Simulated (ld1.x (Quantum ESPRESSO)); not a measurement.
Values are calculated unless marked as measured or tabulated.
## Hardness and transferability of assorted potentials

Generated with ld1.x 7.5 (TM, RRKJ, ultrasoft, PAW), atompaw 4.2 or ONCVPSP 4.0.1. The cutoff is in Ry: for ld1.x and atompaw files where the sum of valence levels is converged to 10 mRy in a Bessel basis, for ONCV files where the hardest occupied wave has 1 mHa per electron of residual kinetic energy. The error is the largest all-electron minus pseudo excitation energy over each file’s own four to seven test configurations (ionisations up to +4, promotions, holes and added fractions of an electron), all of which were solved. The labels leave out finer settings (local radius, basis sizes, second energies), which also bear on the numbers. Spin-polarised tests are not counted. The rows are a selection from randomly drawn settings: files with unsolved tests, undetermined cutoffs or missed reference levels are left out.

A true bound ghost makes a file unfit for plane-wave use even where its test errors are small: the radial tests pick states by their node count and pass the ghost by.

```csv
element,potential,cutoff (Ry),largest error (meV),bound ghosts
Mg,"ultrasoft, LDA (PZ), scalar-relativistic, rc 2.50/2.45/2.15 (spd), local smoothed, core correction yes, reference 3s2 3p0",6,-2.5,none
P,"TM, PBE, scalar-relativistic, rc 1.40/1.25/1.10 (spd), local p, core correction no, reference 3s1.75 3p3.25",70,+174,none
Co,"TM semilocal, PBE, scalar-relativistic, rc 1.80/3.35/1.60 (spd), local s, core correction yes, reference 3d7 4s2 4p0",100,-1144,none
Co,"PAW, LDA (PZ), scalar-relativistic, rc 2.65/3.75/1.10 (spd), local smoothed, core correction yes, reference 3d7 4s2 4p0",90,+311,s
Ge,"ultrasoft, PBE, non-relativistic, rc 1.80/2.10/2.05 (spd), local smoothed, core correction yes, reference 4s2 4p2",10,-282,none
Ru,"ultrasoft, PBE, scalar-relativistic, rc 2.55/3.45/1.70 (spd), local smoothed, core correction no, reference 4d7 5s1 5p0",35,-99,"s, p"
At,"ultrasoft, PBE, scalar-relativistic, rc 1.90/2.20 (sp), local smoothed, core correction no, reference 6s2 6p5",10,-139,"s, d"
```

Task: Fill in the row for Re: TM semilocal, LDA (PZ), scalar-relativistic, rc 2.25/1.80/2.40/3.04 (spdf), local s, core correction yes, reference 5p6 5d5 6s2 6p0.

Result: cutoff 40 Ry, largest error +212 meV, bound ghosts: none.

Time and hardware: 8 timed runs behind this took 0.81 to 2.4 s of wall time each (median 1.4 s), on one thread (processor not recorded).
